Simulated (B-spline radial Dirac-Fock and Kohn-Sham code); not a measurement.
**Electron momentum distribution of Fr⁴³⁺: Compton profiles**

System: francium as Fr⁴³⁺, 1s2 2s2 2p6 3s2 3p6 3d10 4s2 4p6 4d8.

Model: the impulse approximation on Dirac-Fock densities. Program: a radial atomic solver. pz is in atomic units of momentum; subshell profiles are per electron, for a selection of subshells; open shells are spread over both j values by their weights.

```tsv
pz	J total	J 2p1/2	J 2p3/2	J 3p1/2	J 4d5/2
0	1.906	0.0140	0.0162	0.0365	0.0565
0.63	1.898	0.0140	0.0162	0.0365	0.0565
0.92	1.890	0.0140	0.0162	0.0365	0.0565
1.3	1.874	0.0140	0.0162	0.0365	0.0565
1.9	1.837	0.0140	0.0162	0.0365	0.0564
2.8	1.754	0.0140	0.0162	0.0364	0.0561
4	1.597	0.0140	0.0162	0.0359	0.0540
5.8	1.295	0.0139	0.0162	0.0340	0.0448
8.4	0.8915	0.0138	0.0160	0.0285	0.0230
12	0.5718	0.0135	0.0153	0.0179	0.00556
18	0.3192	0.0121	0.0132	0.00512	0.00308
26	0.1538	0.00923	0.00908	0.00145	0.00164
37	0.06494	0.00530	0.00441	0.00129	0.000346
54	0.02308	0.00191	0.00123	0.000594	3.21e-05
77	0.008445	0.000499	0.000232	0.000156	2.21e-06
110	0.002890	0.000101	3.14e-05	3.03e-05	< 1e-6
```

J(0) = 1.906. The 4p3/2 subshell gives the largest part, 16 %.

Mean momentum ⟨p⟩ by subshell (a.u.): 1s1/2 100, 2s1/2 35.7, 2p1/2 46.6, 2p3/2 38.7, 3s1/2 18.1, 3p1/2 21.5, 3p3/2 19.2, 3d3/2 23.0, 3d5/2 22.2, 4s1/2 10.6, 4p1/2 11.9, 4p3/2 11.1, 4d3/2 12.5, 4d5/2 12.3.

Values without a named source are computed, but for edge energies of neutral atoms, which are taken from tables.
